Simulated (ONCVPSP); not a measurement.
# Logarithmic derivatives: Cs (Z = 55), ONCV

ONCVPSP 4.0.1 input, shortened (lines: element, Z, core and valence counts, functional; n l f; lmax; l rc ep ncon nbas qcut; lloc lpopt rc5 dvloc0; l nproj debl; icmod fcfact rcfact), PW91, fully relativistic:

```
  Cs 55.00    9    3  -109134      upf
    1    0    2.00
    2    0    2.00
    2    1    6.00
    3    0    2.00
    3    1    6.00
    3    2   10.00
    4    0    2.00
    4    1    6.00
    4    2   10.00
    5    0    2.00
    5    1    6.00
    6    1    1.00
    2
    0    3.00    0.00    4    9    3.10
    1    3.35    0.00    4    7    4.20
    2    3.45    0.13    3    7    2.50
    4    5    1.95    6.00
    0    2    2.70
    1    2    1.70
    2    1    2.50
    1    0.40    0.00
```

Open shells are filled in proportion to 2j + 1.

In the d channel the program set the typed energies aside and used 0.050 Ha (j = l + 1/2; the other j can differ).

The phase is arctan(r·R′/R) of the radial function R(r), unwrapped; energies in Ha, scanned from -3 to 5 Ha. A pole is an energy at which the radial function vanishes at the test radius. The pseudo phase is shifted by a multiple of π to meet the all-electron one at the reference energy, and phase errors are pseudo minus all-electron; the curves can meet again beyond the range given. Levels narrower than the energy grid can be missing from the lists of poles.

```
channel  radius (bohr)  reference energy (Ha)  poles, all-electron      poles, pseudo  unbroken range about the reference energy with phases within 0.05 rad  phase error 1 Ha above the reference energy (rad)
      s           3.05                  -1.03          -0.94, 1.75  -0.94, 1.75, 4.23                                                             below -0.1                                             -0.068
   p3/2           3.40                  -0.05    -0.42, 1.68, 4.92  -0.42, 1.65, 4.34                                                              below 2.4                                             -0.002
   p1/2           3.40                  -0.05    -0.50, 1.57, 4.76  -0.50, 1.55, 4.31                                                              below 2.4                                             -0.002
   d5/2           3.50                   0.05           0.34, 2.35   0.35, 2.66, 4.92                                                            -2.7 to 0.8                                             +0.491
   d3/2           3.50                   0.05           0.33, 2.33         0.34, 2.66                                                              below 0.7                                             +0.637
```

Phases in the s channel:

```csv
E (Ha),all-electron,pseudo
-2.98,1.397,1.396
-2.54,1.374,1.373
-2.10,1.337,1.336
-1.66,1.262,1.260
-1.22,0.719,0.708
-0.78,-1.725,-1.728
-0.34,-1.983,-2.001
0.10,-2.812,-2.929
0.54,-4.247,-4.278
0.98,-4.547,-4.552
1.42,-4.658,-4.659
1.86,-4.728,-4.729
2.30,-4.794,-4.803
2.74,-4.893,-4.978
3.18,-5.195,-7.222
3.62,-7.091,-7.740
4.06,-7.622,-7.831
4.50,-7.737,-7.886
4.94,-7.790,-7.941
```

The ONCVPSP run behind this needed 9.7 s of wall time on one thread (processor not recorded).
